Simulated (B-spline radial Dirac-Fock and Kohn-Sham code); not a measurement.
**Relative photoemission cross sections at Cr Kα (5414.7 eV): 5d3/2, 5d5/2, La to Th**

These are calculated numbers from a radial atomic solver; the model is independent-particle photoionisation in a Dirac-Hartree-Slater potential with a Latter tail, all multipoles, thresholds from Dirac-Fock ΔSCF. Cross sections are relative to C 1s, computed as 0.2777 kb at this energy; β is from the dipole term. Free atoms in their tabulated ground configurations, whose changes along a row show as steps; without correlation, outer binding energies come out low.

| Z | element | σ 5d3/2 | σ 5d5/2 | β 5d5/2 | binding 5d5/2 (eV) |
| --- | --- | --- | --- | --- | --- |
| 57 | La | 0.0261 | 0.0354 | 1.02 | 5.56 |
| 58 | Ce | 0.0282 | 0.0382 | 1.03 | 5.56 |
| 64 | Gd | 0.0403 | 0.0533 | 1.12 | 5.15 |
| 71 | Lu | 0.0527 | 0.0672 | 1.20 | 4.29 |
| 72 | Hf | 0.137 | 0.176 | 1.21 | 5.32 |
| 73 | Ta | 0.255 | 0.328 | 1.21 | 6.31 |
| 74 | W | 0.409 | 0.528 | 1.22 | 7.29 |
| 75 | Re | 0.605 | 0.781 | 1.24 | 8.26 |
| 76 | Os | 0.845 | 1.09 | 1.25 | 9.24 |
| 80 | Hg | 2.32 | 2.99 | 1.28 | 13.35 |
| 81 | Tl | 2.72 | 3.53 | 1.29 | 19.19 |
| 82 | Pb | 3.14 | 4.09 | 1.30 | 25.15 |
| 86 | Rn | 5.05 | 6.64 | 1.33 | 51.03 |
| 88 | Ra | 6.17 | 8.15 | 1.34 | 74.67 |
| 89 | Ac | 6.77 | 8.95 | 1.35 | 85.42 |
| 90 | Th | 7.39 | 9.78 | 1.35 | 96.13 |
